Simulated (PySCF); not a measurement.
Input for PySCF:
```python
from pyscf import gto, scf, dft

mol = gto.M(
    atom='''
C    -1.10776509   -0.03360781   -0.04139290
Si    0.72472046    0.09321002    0.04176363
H    -1.36785306   -0.64780486   -0.94760463
H    -1.49036631    0.94502775   -0.19295508
H    -1.43355517   -0.42985130    1.04937732
''',
    basis='sto-3g',
    charge=1,
    verbose=4,
)

mf = dft.RKS(mol)
mf.xc = 'pbe'
mf.kernel()
g = mf.nuc_grad_method()
grad = g.kernel()
```

**Question.** What Mulliken (on the basis functions themselves) charges in atom order does PBE/STO-3G, gradient in PySCF give?

**Answer.** C1 -0.43, Si2 0.97, H3 0.15, H4 0.15, H5 0.15

**Question.** Give the HOMO energy at the level PBE/STO-3G, gradient.

**Answer.** -11.65 eV

**Question.** Estimate the HOMO-LUMO gap that PBE/STO-3G, gradient returns for this input.

**Answer.** 3.26 eV
